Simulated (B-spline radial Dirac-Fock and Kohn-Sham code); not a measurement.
**Bk⁷⁺: input and output of one calculation**

ΔSCF core binding energies without Breit or QED terms, calculated with a radial atomic solver. Keys: rel is the Hamiltonian (dirac, or spin-free x2c and nr, where L3 and M5 stand for the whole 2p and 3d shells), method is hf or an exchange,correlation pair (spin-unpolarised, also for the hole states), nuc the nuclear model, radius_factor scales its radius, rmax is the box in bohr, h the logarithmic mesh step, order the B-spline order, points the quadrature points per cell, c_factor scales the speed of light, and damp, ndamp, maxit and tol steer the iteration. The run stops when the commutator error falls below 10·tol·max(1, Z/10), or the numerical noise floor, and the energy has settled to about 1e-8 Ha; the virial ratio is −V/T.

Input (task.json):

```json
{"items": [{"Z": 97, "q": 7, "cfg": [[1, 0, 2], [2, 0, 2], [2, 1, 6], [3, 0, 2], [3, 1, 6], [3, 2, 10], [4, 0, 2], [4, 1, 6], [4, 2, 10], [4, 3, 14], [5, 0, 2], [5, 1, 6], [5, 2, 10], [5, 3, 4], [6, 0, 2], [6, 1, 6]], "A": 247, "rrms": 5.8153, "do": "settings", "holes": ["K", "L3", "M5"],
  "settings": [{"rel": "dirac", "method": "hf", "nuc": "fermi", "radius_factor": 1.0, "rmax": 25.0, "h": 0.3, "order": 8, "points": 10, "c_factor": 1.0, "maxit": 60, "damp": 0.5, "ndamp": 3, "tol": 1e-08}]}]}
```

Command: `python xray2_run.py task.json out`

Ground-state iterations:

```
iter   energy (Ha)        error
   1   -32151.99259557  4.53e+00
   2   -32169.37619634  5.78e-01
   3   -32172.71577877  1.71e-01
   4   -32173.00479826  6.40e-02
   5   -32173.03790255  2.01e-02
   6   -32173.04161612  5.17e-03
   7   -32173.04196039  4.34e-04
   8   -32173.04196227  9.56e-05
   9   -32173.04196236  2.11e-06
  10   -32173.04196237  2.71e-07
```

The ground state converged in 10 iterations, with total energy -32173.04196 Ha, virial ratio 1.79352 and highest orbital energy -109.99 eV. ΔSCF binding energies: K (1s) 132554.8 eV, L3 (2p3/2) 19623.4 eV, M5 (3d5/2) 4257.3 eV.
